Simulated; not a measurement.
Family: colour centres in nanodiamond models. Gas-phase values, no solvent. Each species was relaxed from one start; no search for lower structures was made at this level. In the def2 sets, heavy atoms carry core potentials.

All values below come from PBE-D3(BJ)/def2-SVP.

| species | highest occupied spin orbital (eV) |
|---|---|
| neutral vacancy in C34H36, multiplicity 3 | -2.99 |
| OV0 centre in C33OH36, multiplicity 3 | -2.15 |
| neutral split-vacancy SnV centre in C24H30Sn (a smaller H-ended diamond cluster), multiplicity 3 | -3.38 |
